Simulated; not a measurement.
Gas-phase electronic energies from the program, PBE0-D4/def2-TZVP geometries. CCSD(T)/CBS is the MP2 limit (def2-TZVPP, def2-QZVPP) plus CCSD(T) − MP2 in def2-TZVPP, frozen cores. This one scheme is used for every species. One conformer a species, not always the lowest.

`C[CH](F)[AlH2]` + NH₃ → `CC(N)F` + `[AlH3]`  (substitution at a C–Al bond)

`C[CH](F)[AlH2]`:

```xyz
10

C    -0.052   -0.388   -1.247
C    -0.332    0.548   -0.089
F     0.232    1.806   -0.384
Al    0.341   -0.081    1.676
H    -0.434    0.025   -2.185
H     1.018   -0.572   -1.375
H    -0.543   -1.351   -1.078
H    -1.418    0.713   -0.036
H     1.522    0.675    2.412
H    -0.335   -1.375    2.307
```

NH₃:

Cartesian coordinates in Å:
```
N 0.232 0.118 0.108
H -0.527 0.105 0.777
H -0.099 0.618 -0.708
H 0.394 -0.840 -0.177
```

`CC(N)F`:

Z-matrix (Å, degrees):
```
C
C 1 1.506
H 1 1.093 2 110.0
H 1 1.090 2 110.1 3 -119.9
H 1 1.090 2 110.3 3 119.5
N 2 1.409 1 112.2 3 57.8
F 2 1.415 1 107.3 3 -65.5
H 2 1.094 1 111.6 3 -179.6
H 6 1.011 2 112.2 1 -179.3
H 6 1.012 2 111.8 1 -56.1
```

`[AlH3]`:

```xyz
4

Al    0.000    0.000    0.000
H     0.975    1.189    0.388
H    -1.202   -0.385    0.960
H     0.227   -0.804   -1.348
```

```csv
species,CCSD(T)/CBS(def2) energy (Eh)
`C[CH](F)[AlH2]`,-421.48707
NH₃,-56.50880
`CC(N)F`,-234.21706
`[AlH3]`,-243.78045
```

Problem. Work out ΔE.

Solution. ΔE = (-234.21706) + (-243.78045) − (-421.48707) − (-56.50880) = -0.00164 Eh = -4.3 kJ/mol.

Problem. What do rigid-rotor, harmonic-oscillator terms from PBE0-D4/def2-TZVP frequencies (298.15 K, 1 bar) make of the CCSD(T)/CBS value? (An estimate is asked.)

Solution. The calculation gave: ΔZPE = -0.5 kJ/mol, ΔH = -8.5 kJ/mol, ΔS = -26 J/(mol·K), ΔG = -0.8 kJ/mol.

Largest T1 diagnostic among the species: 0.011.

From PBE to PBE0 (25 % exact exchange), in def2-TZVPP and without D4, ΔE moves by −4.0 kJ/mol. Leaving LDA and LC-ωPBE aside and taking each functional with its dispersion term where it has one, the values, not all of them listed here, spread over 14.3 kJ/mol, from B97M-V to BLYP-D4. LDA lies −12.2 kJ/mol from PBE without D4.

Wall times of runs on species here (4 to 10 atoms): BLYP-D4/def2-TZVPP single point (4 runs), 0.35 to 2.5 s each; LC-wPBE/def2-TZVPP single point (3 runs), 0.75 to 3.2 s each; B97M-V/def2-TZVPP single point (4 runs), 1 to 13 s each; PBE0-D4/def2-TZVP relaxation (4 runs), 1.1 to 56 s each; MP2/def2-QZVPP single point (2 runs), 24 s each; PBE0-D4/def2-TZVP vibrational analysis (4 runs), 6 s to 2.4 min each. They ran on 2 threads of various AMD EPYC and Arm Neoverse processors (where recorded). Some hosts were shared, and the program was a development build.
